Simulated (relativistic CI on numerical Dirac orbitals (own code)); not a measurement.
**What each ingredient does to the levels of Hs66+**

Base calculation: Dirac-Coulomb-Breit CI, separate exchange-only KLI orbitals for each configuration, model QED (radiative potential, 1s self-energy scaled to tabulated hydrogen-like ionisation energies), unscaled Slater integrals.

CI space (outside the closed core [Ar] 3d10): 4s2.4p6.4d6, 4s2.4p6.4d5.4f, 4s2.4p5.4d7, 4s2.4p5.4d6.4f, 4s.4p6.4d7, 4s.4p6.4d6.4f, 4s2.4p6.4d5.5s, 4s2.4p6.4d4.4f.5s, 4s2.4p6.4d5.5d, 4s2.4p6.4d5.6s, 4s.4p6.4d6.5s, 4p6.4d8, 4p5.4d9, 4p5.4d8.4f, 4s2.4p6.4d4.5s2, 4s2.4p6.4d3.4f.5s2, 4s2.4p5.4d4.4f.5s2, 4s.4p6.4d4.4f.5s2. Double excitations out of closed p, d and f shells are left out; levels of such configurations are missing from the list, as are those of other unlisted configurations, and high levels can miss mixing partners.

Variants: (1) QED terms removed. Shifts of the energy above 4s2.4p6.4d6 3F_4, in eV, for the lowest level and the first level of each name with at least 55 % of one term (blank where a level changes its place among those of its configuration and J or its character, or is not in the variant):

| Level | Base | Δ(1) |
| --- | --- | --- |
| 4s2.4p6.4d6 3F_4 | 0.000 | 0.000 |
| 4s2.4p6.4d6 3P_0 | 21.191 | -0.002 |
| 4s2.4p6.4d6 3G_5 | 129.680 | -0.243 |
| 4s2.4p6.4d6 3H_6 | 129.701 | -0.243 |
| 4s2.4p6.4d6 3P_1 | 146.747 | -0.243 |
| 4s2.4p6.4d6 3F_3 | 147.528 | -0.242 |
| 4s2.4p6.4d6 5D_2 | 251.832 | -0.487 |
| 4s2.4p6.4d6 5D_0 | 253.796 | -0.487 |
| 4s2.4p6.4d6 3H_5 | 258.755 | -0.486 |
| 4s2.4p6.4d6 1I_6 | 261.019 | -0.486 |
| 4s2.4p6.4d6 1S_0 | 304.601 | -0.484 |
| 4s2.4p5.4d7 3P°_0 | 438.211 | +1.185 |

At this charge energies of transitions that change n are usually good to better than 1 %, and those within a shell (Δn = 0) to a few per cent.

Ionisation energy from the two ground configurations alone: base 4703.91 eV. The NIST ASD value (theoretical) is 4700 eV.

LS names give the leading component of a level, which can be under half, so a name can repeat, a term be missing and a line seem to break the LS rules.

Of two timed runs behind this, the shorter took 5.9 s of wall time and the longer 7.1 s, on one thread of AMD EPYC 9R14 (Zen 4). The hosts were shared, so the times are rough.
